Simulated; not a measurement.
Abridged output of a molecular run:

```
Functional definition: HF
1429 factors; integrals over basis functions are off by at most 9.4e-4 eV
mean field evaluation 1: about -12906.7773 eV, gradient 4.5e1 eV
mean field evaluation 2: about -12907.0041 eV, gradient 4.6e1 eV
mean field evaluation 4: about -12911.9296 eV, gradient 4.6e0 eV
mean field evaluation 8: about -12912.0279 eV, gradient 4.6e-1 eV
mean field evaluation 16: about -12912.0286 eV, gradient 1.4e-6 eV
mean field -12912.02861758 eV, -474.5082996087 hartree, gradient 1.4e-6 eV, S^2 0.000000; 0 other end points of the search recorded, 0 dependent functions left out
9 core orbitals not correlated: weight in the atoms' cores, before any rotation towards them, 1.000 or more for the frozen orbitals, at most 0.000 for the correlated occupied ones
reference -12912.02861758 eV, -474.5082996087 hartree; 14, 14 occupied and 213, 213 virtual orbitals, 1429 factors
second order -23.77032296 eV of doubles, -0.00000000 eV of singles
cycle   1  -23.81838225 eV  change   -4.8e-2 eV  update   1.1e-1
cycle   2  -24.40049503 eV  change   -5.8e-1 eV  update   3.5e-2
cycle   3  -24.55133937 eV  change   -1.5e-1 eV  update   2.0e-2
cycle   4  -24.53843198 eV  change    1.3e-2 eV  update   6.1e-3
cycle   5  -24.53378199 eV  change    4.6e-3 eV  update   3.6e-3
cycle   6  -24.53565541 eV  change   -1.9e-3 eV  update   1.3e-3
cycle   7  -24.53542689 eV  change    2.3e-4 eV  update   5.1e-4
cycle   8  -24.53509341 eV  change    3.3e-4 eV  update   2.1e-4
cycle   9  -24.53511971 eV  change   -2.6e-5 eV  update   7.6e-5
cycle  10  -24.53519418 eV  change   -7.4e-5 eV  update   3.1e-5
cycle  11  -24.53514597 eV  change    4.8e-5 eV  update   1.5e-5
cycle  12  -24.53515674 eV  change   -1.1e-5 eV  update   6.7e-6
perturbative correction -0.98795582 eV, -0.0363067067 hartree
Total energy: -12937.55173013 eV, -475.4462566949 hartree
```

Its atoms:

Cartesian coordinates in Å:
```
C 0.4544 -0.5279 -1.1761
C -0.4141 -0.1161 -0.0264
F -1.7383 -0.0974 -0.5132
N -0.0878 1.1136 0.6616
Al -0.1753 -0.1099 1.8913
H 0.3626 0.2002 -1.9928
H 1.5008 -0.5781 -0.8725
H 0.1536 -1.5040 -1.5601
H 0.0105 1.9793 0.1491
H -0.0664 -0.3597 3.4393
```

Task: Which basis set was used?
A. def2-TZVPP
B. def2-SVP
C. cc-pV(D+d)Z
D. def2-QZVPP

Result: A. It gives 236 functions.

Task: Write the keys of the input that set method, charge and spin (a neutral closed shell needs none for the last two).

Result: 
```yaml
correlation: {method: ccsd_t}
```

Wall time of a run on this molecule (10 atoms): CCSD(T)/def2-TZVPP single point, 93 s. It ran on 4 threads of Arm Neoverse V2. The host was shared, so the time is rough. The program was a development build.
